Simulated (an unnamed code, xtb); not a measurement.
PBE against B3LYP (VWN5) for C3H10Si (SMILES CC[SiH2]C), multiplicity 1. Each level is taken at its own relaxed geometries (xtb for GFN2-xTB; the unnamed code for the rest; where no basis is named, def2-TZVP; DFT functionals carry a dispersion term only where D3 is named).

The structure compared is the lowest at B3LYP (VWN5) among those that both levels reach and that pass the checks made (modes over 15 cm⁻¹, clear bonding, no singlet with degenerate open orbitals and, where defined, T1 under 0.022 for singlets or 0.03 for open shells and <S²> within 0.1 of the pure value). Its geometry at B3LYP (VWN5):

```xyz
14

C      1.6828     0.5970    -0.8660
C     -0.7205    -0.8316     0.5507
Si     0.8613     0.1738     0.7725
C     -1.8342    -0.1258    -0.2365
H      2.6010     1.1655    -0.7019
H      1.0279     1.2007    -1.4983
H      1.9454    -0.3076    -1.4200
H      1.8137    -0.6003     1.6137
H      0.5415     1.4334     1.4987
H     -0.4595    -1.7782     0.0643
H     -1.0837    -1.1021     1.5480
H     -2.1291     0.8112     0.2424
H     -2.7281    -0.7498    -0.3124
H     -1.5188     0.1136    -1.2549
```
Charge 0, spin multiplicity 1.

```json
[
 {"quantity": "mean C–C bond (Å)", "GFN2-xTB": "1.525", "PBE": "1.536", "B3LYP (VWN5)": "1.536", "PBE − B3LYP (VWN5)": "0.000"},
 {"quantity": "mean C–H bond (Å)", "GFN2-xTB": "1.088", "PBE": "1.101", "B3LYP (VWN5)": "1.093", "PBE − B3LYP (VWN5)": "+0.008"},
 {"quantity": "mean C–Si bond (Å)", "GFN2-xTB": "1.903", "PBE": "1.889", "B3LYP (VWN5)": "1.884", "PBE − B3LYP (VWN5)": "+0.005"},
 {"quantity": "mean Si–H bond (Å)", "GFN2-xTB": "1.470", "PBE": "1.501", "B3LYP (VWN5)": "1.488", "PBE − B3LYP (VWN5)": "+0.013"},
 {"quantity": "highest mode (cm⁻¹)", "GFN2-xTB": "3044", "PBE": "3054", "B3LYP (VWN5)": "3098", "PBE − B3LYP (VWN5)": "-43"},
 {"quantity": "harmonic zero-point energy (kcal/mol)", "GFN2-xTB": "73.83", "PBE": "72.48", "B3LYP (VWN5)": "74.42", "PBE − B3LYP (VWN5)": "-1.93"}
]
```

The ab initio and DFT runs are restricted. Only some starts were tried; other isomers or loose complexes may lie lower. Modes are matched by rank, not by symmetry. 

B3LYP (VWN5) is itself an approximate functional, so these are differences between two approximations. Differences are taken before rounding.
Bonds are judged by distance (1.2 times the sum of covalent radii, 1.32 for bridging hydrogen, 1.5 where pieces are held stiffly; atoms across a flat four-ring of two O, N, S or halogen bridges, and doubly bridged s-block atoms, are not joined).
